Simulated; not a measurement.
An input meant for La2O2 (charge 0, singlet; with a point charge).

```yaml
crystal:
  periodic: [false, false, false]
  atoms:
    - {symbol: La, position_ang: [0.119262, 1.568540, -0.459636]}
    - {symbol: La, position_ang: [-0.120144, -1.568645, 0.459141]}
    - {symbol: O, position_ang: [-0.712767, 0.383017, 1.121943]}
    - {symbol: O, position_ang: [0.713638, -0.382902, -1.121437]}
basis:
  gaussian: {orbitals: def2-SVP, point_charges: [{charge: 0.50, position_ang: [3.424, 0.865, 0.996]}]}
magnetization: {spin_polarized: true, initial_magnetization: 4}
hamiltonian: {xc: {name: PBE}}
scf: {omitted_lower_state_checks: [starts]}
output: {forces: true}
```

```sh
$ dft run in.yaml --threads 4 --pin off --events-out ev --progress --plain --max-ram 3916MiB
```

Shortened log:

```
Functional definition: PBE
782 factors; their error is unknown
mean field evaluation 1: about -5782.9104 eV, gradient 6.9e1 eV
mean field evaluation 2: about -5413.6123 eV, gradient 2.2e2 eV
mean field evaluation 4: about -5758.5438 eV, gradient 9.2e1 eV
mean field evaluation 8: about -5805.8798 eV, gradient 1.2e0 eV
mean field evaluation 16: about -5805.9025 eV, gradient 2.4e-3 eV
mean field -5805.90250565 eV, -213.3629817005 hartree, gradient 2.5e-6 eV, S^2 6.006871; 0 other end points of the search recorded, 0 dependent functions left out
reference -5805.90254890 eV, -213.3629832899 hartree; 21, 17 occupied and 71, 75 virtual orbitals, 782 factors
Total energy: -5805.90254890 eV, -213.3629832899 hartree
Atom 0 at     0.119262     1.568540    -0.459636 Å, force     0.884905     5.502828    -1.448498 eV/Å
Atom 1 at    -0.120144    -1.568645     0.459141 Å, force    -0.316971    -5.276551     1.525558 eV/Å
Atom 2 at    -0.712767     0.383017     1.121943 Å, force    -0.755572     0.164926     0.950416 eV/Å
Atom 3 at     0.713638    -0.382902    -1.121437 Å, force     0.445925    -0.504904    -0.883363 eV/Å
Dipole moment:    -1.222289    -0.418445    -0.249076 e Å
Checks for a lower state left out: starts
```

Task: What is wrong with this run?

Result: The spin is set far too high (4 unpaired electrons typed, 0 in the singlet as meant). Self-consistency was reached. The result belongs to that input, not to the species as meant.

The run behind this (4 atoms in its input) needed 3.4 s (wall time) on 4 threads of AMD EPYC 9B45. The host was shared, so the time is rough. The program was a development build.
